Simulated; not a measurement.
Co2+, configuration [Ne] 3s1.75 3p6 3d7.25 (fractional occupations, a model configuration). Method: scalar-relativistic Kohn-Sham, HCTH/407, spin-polarised, spherical densities, finite nucleus; open shells are filled with parallel spins first; Fermi nuclear charge, rms radius 3.7875 fm; computed with a radial shooting solver on a logarithmic mesh with Libxc functionals.

Normalised radial functions P(r) = r R(r), r in bohr:

| r | 3p down | 3d up |
|---|---|---|
| 0.007994 | 0.0135 | 0.0001 |
| 0.01193 | 0.0279 | 0.0003 |
| 0.01779 | 0.0566 | 0.0010 |
| 0.02654 | 0.1108 | 0.0029 |
| 0.0396 | 0.2052 | 0.0086 |
| 0.0586 | 0.3454 | 0.0236 |
| 0.08742 | 0.5162 | 0.0623 |
| 0.1304 | 0.6217 | 0.1498 |
| 0.1946 | 0.4825 | 0.3180 |
| 0.2879 | -0.0271 | 0.5686 |
| 0.4296 | -0.7602 | 0.8439 |
| 0.6408 | -1.1853 | 0.9860 |
| 0.956 | -0.9711 | 0.8802 |
| 1.415 | -0.4643 | 0.6024 |
| 2.111 | -0.1164 | 0.2964 |
| 3.149 | -0.0127 | 0.0955 |
| 4.697 | -0.0004 | 0.0147 |
| 6.952 | 0.0000 | 0.0008 |

3p down: eigenvalue -83.494 eV, 1 radial node at r = 0.283 bohr, <r> = 0.817 bohr, 90 % of the charge inside 1.26 bohr. 3d up: eigenvalue -29.333 eV, 0 radial nodes, <r> = 0.987 bohr, 90 % of the charge inside 1.69 bohr.

Empty levels of this run are not shown, since the potential may be unsettled where no density lies.

Time and hardware: the calculation behind this took 0.19 s (wall time) on one thread (processor not recorded).
